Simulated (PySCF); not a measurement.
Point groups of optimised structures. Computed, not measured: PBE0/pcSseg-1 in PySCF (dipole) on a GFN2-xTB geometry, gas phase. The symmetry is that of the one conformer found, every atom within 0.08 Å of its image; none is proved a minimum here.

(1) What symmetry has `[CH3:1][C:2](=[O:3])[c:4]1[cH:5][cH:6][cH:7][n:8][n:9]1` with C1–C2–C4–C5 180°, H–C1–C2–O3 0° (nearest H)?

(2) `[CH3:1][O:2][c:3]1[pH:4][cH:5][c:6]([CH3:7])[c:8]1[CH3:9]` with C1–O2–C3–P4 -10°: symmetry, top, dipole?

(3) Point group, rotor type and polarity of `[CH3:1][c:2]1[cH:3][cH:4][cH:5][c:6]([P@@H:7]([CH3:8])=[S:9])[cH:10]1` with C5–C6–P7–C8 67°?

(4) Point group, rotor type and polarity of `[CH:1]#[C:2][C:3]#[C:4]/[CH:5]=[CH:6]\[C:7]#[CH:8]`?

Results:

(1) Cs; asymmetric top; symmetry number 1; 2 operations, which sort the 15 atoms into 14 sets; dipole 2.58 D, in the ab plane, which is the mirror.

(2) C1; asymmetric top; symmetry number 1; this conformer is chiral (no improper operation); dipole 0.77 D; A, B, C = 2205, 1161, 776.6 MHz.

(3) C1; asymmetric top; symmetry number 1; this conformer is chiral (no improper operation); dipole 4.60 D.

(4) Cs; asymmetric top; symmetry number 1; 2 operations, which sort the 12 atoms into 12 sets; dipole 0.34 D, in the ab plane, which is the mirror; heavy atoms equivalent by symmetry: none.

Cost: 4 timed runs behind this (PBE0/pcSseg-1 NMR shielding; inputs of 12 to 21 atoms) needed 13 to 88 s of wall time each, on one thread of various AMD EPYC and Arm Neoverse processors (where recorded). Some hosts were shared with other jobs.
